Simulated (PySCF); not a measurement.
The aim was a calculation of C4H3O (SMILES [c]1ccoc1), doublet, at a GFN2-xTB geometry with PySCF with SVWN5/cc-pVDZ.

Here is a job for PySCF.
```python
from pyscf import gto, scf, dft

mol = gto.Mole()
mol.atom = '''
O     0.00320980    0.03712410    1.10077705
C    -0.00470459    1.13278412    0.30613156
C     0.00607725   -1.03890390    0.29073263
C    -0.00668530    0.73246643   -0.98335742
C     0.00019942   -0.67268721   -1.02298200
H    -0.00805670    2.09460371    0.77436666
H     0.01233026   -2.00397519    0.75783522
H     0.00035780   -0.86375444   -1.28055747
'''
mol.basis = 'cc-pvdz'
mol.spin = 1
mol.verbose = 4
mol.build()

mf = dft.UKS(mol)
mf.xc = 'lda,vwn'
mf.kernel()
mf.analyze()
```

It wrote (shortened):

```
PySCF version 2.14.0

[INPUT] verbose = 4
[INPUT] num. atoms = 8
[INPUT] num. electrons = 35
[INPUT] charge = 0
[INPUT] spin (= nelec alpha-beta = 2S) = 1
[INPUT] symmetry False subgroup None
[INPUT] Mole.unit = angstrom
[INPUT] Symbol           X                Y                Z      unit          X                Y                Z       unit  Magmom
[...]
nuclear repulsion = 162.240557553306
number of shells = 34
number of NR pGTOs = 151
number of NR cGTOs = 85
basis = cc-pvdz
ecp = {}

******** <class 'pyscf.dft.uks.UKS'> ********
method = UKS
initial guess = minao
damping factor = 0
level_shift factor = 0
DIIS = <class 'pyscf.scf.diis.CDIIS'>
diis_start_cycle = 1
diis_space = 8
diis_damp = 0
SCF conv_tol = 1e-09
SCF conv_tol_grad = None
SCF max_cycles = 50
direct_scf = True
direct_scf_tol = 1e-13
number electrons alpha = 18  beta = 17
XC library pyscf.dft.libxc version 7.1.2
    S. Lehtola, C. Steigemann, M. J. T. Oliveira, and M. A. L. Marques,  SoftwareX 7, 1–5 (2018)
XC functionals = lda,vwn
    P. A. M. Dirac,  Math. Proc. Cambridge Philos. Soc. 26, 376 (1930)
    F. Bloch,  Z. Phys. 57, 545 (1929)
    S. H. Vosko, L. Wilk, and M. Nusair,  Can. J. Phys. 58, 1200 (1980)
radial grids:
    Treutler-Ahlrichs [JCP 102, 346 (1995); DOI:10.1063/1.469408] (M4) radial grids

becke partition: Becke, JCP 88, 2547 (1988); DOI:10.1063/1.454033
pruning grids: <function nwchem_prune>
grids dens level: 3
symmetrized grids: False
atomic radii adjust function: <function treutler_atomic_radii_adjust>
small_rho_cutoff = 0
Set gradient conv threshold to 3.16228e-05
tot grids = 99984
init E= -226.220193492911

cycle= 1 E= -224.018142627553  delta_E=  2.2  |g|= 0.838  |ddm|= 3.56
cycle= 2 E= -222.868191689049  delta_E= 1.15  |g|= 1.55  |ddm|= 2.81
cycle= 3 E= -224.302278895143  delta_E= -1.43  |g|= 0.319  |ddm|= 2.29
cycle= 4 E= -224.310784481283  delta_E= -0.00851  |g|= 0.304  |ddm|= 0.47
cycle= 5 E= -224.346390422588  delta_E= -0.0356  |g|= 0.0669  |ddm|= 0.253
cycle= 6 E= -224.348457923798  delta_E= -0.00207  |g|= 0.0233  |ddm|= 0.0843
cycle= 7 E= -224.348707743428  delta_E= -0.00025  |g|= 0.0103  |ddm|= 0.0285
cycle= 8 E= -224.348758803504  delta_E= -5.11e-05  |g|= 0.00252  |ddm|= 0.00982
cycle= 9 E= -224.348761124494  delta_E= -2.32e-06  |g|= 0.00154  |ddm|= 0.00361
cycle= 10 E= -224.348762477528  delta_E= -1.35e-06  |g|= 0.000285  |ddm|= 0.00175
cycle= 11 E= -224.348762554421  delta_E= -7.69e-08  |g|= 7.31e-05  |ddm|= 0.000499
[...]
converged SCF energy = -224.348762561672  <S^2> = 0.75579799  2S+1 = 2.0057896
Total Energy =                        -224.348762561671606
[...]
spin_pop of  3 C 3s        0.00311
spin_pop of  3 C 2px       0.06524
spin_pop of  3 C 2py       0.26066
spin_pop of  3 C 2pz       0.47737
spin_pop of  3 C 3px       0.00005
spin_pop of  3 C 3py       0.00068
spin_pop of  3 C 3pz       0.00102
spin_pop of  3 C 3dxy     -0.00007
spin_pop of  3 C 3dyz     -0.00010
spin_pop of  3 C 3dz^2    -0.00006
spin_pop of  3 C 3dxz     -0.00043
spin_pop of  3 C 3dx2-y2    0.00012
spin_pop of  4 C 1s        0.00000
spin_pop of  4 C 2s       -0.00135
spin_pop of  4 C 3s        0.00046
spin_pop of  4 C 2px      -0.01424
spin_pop of  4 C 2py      -0.00835
spin_pop of  4 C 2pz       0.00340
spin_pop of  4 C 3px       0.00017
spin_pop of  4 C 3py       0.00101
spin_pop of  4 C 3pz       0.00044
spin_pop of  4 C 3dxy      0.00000
spin_pop of  4 C 3dyz      0.00033
spin_pop of  4 C 3dz^2     0.00001
spin_pop of  4 C 3dxz      0.00001
spin_pop of  4 C 3dx2-y2    0.00006
spin_pop of  5 H 1s        0.00269
spin_pop of  5 H 2s        0.00006
spin_pop of  5 H 2px      -0.00004
spin_pop of  5 H 2py       0.00004
spin_pop of  5 H 2pz       0.00001
spin_pop of  6 H 1s        0.00260
spin_pop of  6 H 2s        0.00005
spin_pop of  6 H 2px      -0.00001
spin_pop of  6 H 2py       0.00001
spin_pop of  6 H 2pz       0.00003
spin_pop of  7 H 1s        0.00172
spin_pop of  7 H 2s        0.00075
spin_pop of  7 H 2px      -0.00001
spin_pop of  7 H 2py       0.00000
spin_pop of  7 H 2pz      -0.00002
 ** Mulliken Spin Density (per atom)  **
spin density of  0 O =      0.04249
spin density of  1 C =     -0.05350
spin density of  2 C =      0.03011
spin density of  3 C =      0.99108
spin density of  4 C =     -0.01804
spin density of  5 H =      0.00275
spin density of  6 H =      0.00267
spin density of  7 H =      0.00245
 ** Mulliken pop alpha/beta on meta-lowdin orthogonal AOs **
 ** Mulliken pop       alpha | beta **
In total            18.00000 | 17.00000
 ** Mulliken atomic charges   ( Nelec_alpha | Nelec_beta ) **
charge of  0O =     -0.18530  (     4.11389      4.07140 )
charge of  1C =     -0.01593  (     2.98121      3.03472 )
charge of  2C =      0.12181  (     2.95415      2.92404 )
charge of  3C =      0.03208  (     3.47950      2.48842 )
charge of  4C =     -0.44994  (     3.21595      3.23399 )
charge of  5H =      0.14649  (     0.42813      0.42538 )
charge of  6H =      0.14334  (     0.42966      0.42700 )
charge of  7H =      0.20745  (     0.39750      0.39505 )
Dipole moment(X, Y, Z, Debye):  0.00390, -0.22097,  0.90579
```

Why isn't this the intended calculation, and what should change?

Atom 8 was placed far too close to atom 5. The run ends without an error, but with the wrong result: -224.34876 Eh against -227.38501 Eh for the correct input (3.04 Eh). Signs: nuclear repulsion 162.24 Eh in place of 153.52 Eh. Mend: move it back to a bonding distance.
```diff
-H     0.00035780   -0.86375444   -1.28055747
+    H     0.00072736   -1.30957797   -1.88156691
 '''
```
